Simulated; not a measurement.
A set of 12 reactions (ligand exchange), with CCSD(T)/CBS values in kJ/mol:

```
                                                                            reaction      ΔE
                                       `FB(F)OP` + `O[AsH2]` → `PO[AsH2]` + `OB(F)F`   -14.0
                                        `CB(C)[SeH]` + `C=C=N` → `C=C=NB(C)C` + H₂Se   -27.2
`N[SiH](N)O[SiH3]` + `[OH][Al]([OH])[Cl]` → `[OH][Al]([Cl])[O][SiH3]` + `N[SiH](N)O`    -2.5
               `N[SiH](N)O[SiH3]` + `C[SiH](O)S` → `C[SiH](S)O[SiH3]` + `N[SiH](N)O`     1.4
                 `O[SiH2]S[Si](F)(Cl)Cl` + `CNC` → `CN(C)[SiH2]O` + `F[Si](S)(Cl)Cl`    10.8
                                       `C=NB(C)[SiH3]` + H₂S → `CB([SiH3])S` + `C=N`    18.7
               `CO[SiH2]S[SiH3]` + `[AlH2][O]CS` → `[AlH2][O]CS[SiH3]` + `CO[SiH2]S`    12.2
       `C=C(I)[CH2][AlH2]` + `OC[SiH2][SiH3]` → `[AlH2][O]C[SiH2][SiH3]` + `C=C(C)I`  -127.4
      `[SiH3][O][AlH][SiH3]` + `N1[SiH2]P1` → `[SiH3]N1[SiH2]P1` + `[OH][AlH][SiH3]`    33.7
     `[SiH3][SiH2][GeH2][SiH2][SiH3]` + NH₃ → `N[SiH2][SiH3]` + `[SiH3][SiH2][GeH3]`    -2.0
                             `BN(C)[SiH3]` + `OP[SiH3]` → `OP([SiH3])[SiH3]` + `BNC`    17.0
                                         `C=C([SiH3])CC` + NH₃ → `N[SiH3]` + `C=CCC`   -43.5
```

Program: an electronic-structure code. Geometries: PBE0-D4/def2-TZVP. ΔE: electronic, gas phase. CCSD(T)/CBS is the MP2 limit (def2-TZVPP, def2-QZVPP) plus CCSD(T) − MP2 in def2-TZVPP, frozen cores. This one scheme is used for every species. DFT in def2-TZVPP. B3LYP here is the variant with VWN-RPA as its local correlation; programs differ in this. def2 core potentials past Kr. For As, Ge, I, Se outer-core shells are correlated without core-valence functions, which leaves a few kJ/mol of doubt a bond. Scalar relativity is left out up to krypton. One conformer a species, not always the lowest. Close contacts that the SMILES don't draw, and that count in the energies: S···Al 2.54 Å in `[AlH2][O]CS`; S···Al 2.50 Å in `[AlH2][O]CS[SiH3]`; Al···I 2.94 Å in `C=C(I)[CH2][AlH2]`.

Q: Give the mean, mean absolute and largest difference (level minus CCSD(T)/CBS, kJ/mol) for: PBE0-D4, B3LYP-D4, ωB97X-V, B2PLYP, PBE0, B3LYP, HF/def2-TZVPP, MP2/def2-TZVPP, SCS-MP2/def2-TZVPP, HF/def2-QZVPP, MP2/def2-QZVPP, SCS-MP2/def2-QZVPP, HF/CBS(def2), MP2/CBS(def2). (An estimate is asked.)

A: Computed: 
```tsv
level	mean	mean absolute	largest
PBE0-D4	1.5	5.2	-14.3
B3LYP-D4	-1.0	4.1	13.9
ωB97X-V	-0.9	2.2	-6.6
B2PLYP	-2.6	5.3	-12.6
PBE0	0.0	4.4	-13.3
B3LYP	-3.4	7.9	-17.4
HF/def2-TZVPP	-6.8	12.7	-35.6
MP2/def2-TZVPP	-0.4	1.6	5.2
SCS-MP2/def2-TZVPP	-1.8	3.6	-9.7
HF/def2-QZVPP	-7.0	13.2	-36.7
MP2/def2-QZVPP	-0.2	1.3	4.3
SCS-MP2/def2-QZVPP	-1.7	3.2	-9.9
HF/CBS(def2)	-7.1	13.3	-36.8
MP2/CBS(def2)	0.0	1.4	-3.5
```

The largest T1 diagnostic in the set is 0.015, for `C=NB(C)[SiH3]` (customary mark 0.02).

CCSD(T)/CBS is a level of theory with its own doubt, and the functionals carry their triple-zeta basis error, so these figures describe this set and don't rank the functionals.

Wall-clock times of runs on species here (3 to 17 atoms): PBE0-D4/def2-TZVPP single point (45 runs), 0.25 to 10 s each on 2 to 4 threads, plus one NVIDIA H100 GPU for 3 of the runs; B3LYP-D4/def2-TZVPP single point (45 runs), 0.25 to 15 s each on 2 to 4 threads, plus one NVIDIA H100 GPU for 3 of the runs; MP2/def2-QZVPP single point (34 runs), 3.1 to 42 s each on 2 to 4 threads, plus one NVIDIA H100 GPU for 3 of the runs; CCSD(T)/def2-QZVPP single point (11 runs), 7.5 to 68 s each on 2 to 4 threads, plus one NVIDIA H100 GPU for 4 of the runs; PBE0-D4/def2-TZVP vibrational analysis (31 runs), 2.9 s to 4 min each on 2 to 4 threads, plus one NVIDIA H100 GPU for one of the runs; CCSD(T)/def2-TZVPP single point (45 runs), 0.3 s to 19 min each on 2 to 4 threads, plus one NVIDIA H100 GPU for 7 of the runs. They ran on various AMD EPYC, Arm Neoverse and Intel Xeon processors (where recorded). Some hosts and some GPUs were shared, and the program was a development build.
